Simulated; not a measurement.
Pt IV, configuration [Kr] 4d10 4f14 5s2 5p5.5 5d7 6p0.5 (fractional occupations, a model configuration). Calculated with a radial shooting solver on a logarithmic mesh with Libxc functionals: scalar-relativistic Kohn-Sham, exchange-only PBE, spin-polarised, spherical densities, point nucleus; open shells are filled with parallel spins first (spin-orbit coupling, left out, can overturn this in heavy ions).

Normalised radial functions P(r) = r R(r), r in bohr:

```
   r/bohr * 4f up, o 4f down (the largest magnitude, 1.4, reaches the edge; | marks zero, & curves that meet)
  0.00252 &
 0.003388 &
 0.004592 &
 0.006223 &
 0.008434 &
  0.01143 &
  0.01549 &
  0.02099 &
  0.02845 &
  0.03856 |&
  0.05226 |&
  0.07083 |   &
  0.09523 |       &
   0.1291 |               &
   0.1749 |                           *o
    0.237 |                                          &
   0.3213 |                                                     &
   0.4354 |                                                      &
   0.5901 |                                            &
   0.7997 |                            &
    1.084 |              &
    1.469 |    o*
    1.975 |&
    2.676 &
    3.627 &
    4.916 &
    6.662 &
    9.029 &
```

4f up: eigenvalue -108.56 eV, 0 radial nodes, <r> = 0.516 bohr, 90 % of the charge inside 0.834 bohr. 4f down: eigenvalue -107.99 eV, 0 radial nodes, <r> = 0.514 bohr, 90 % of the charge inside 0.828 bohr.

Cost: the calculation behind this took 0.34 s (wall time) on one thread (processor not recorded).
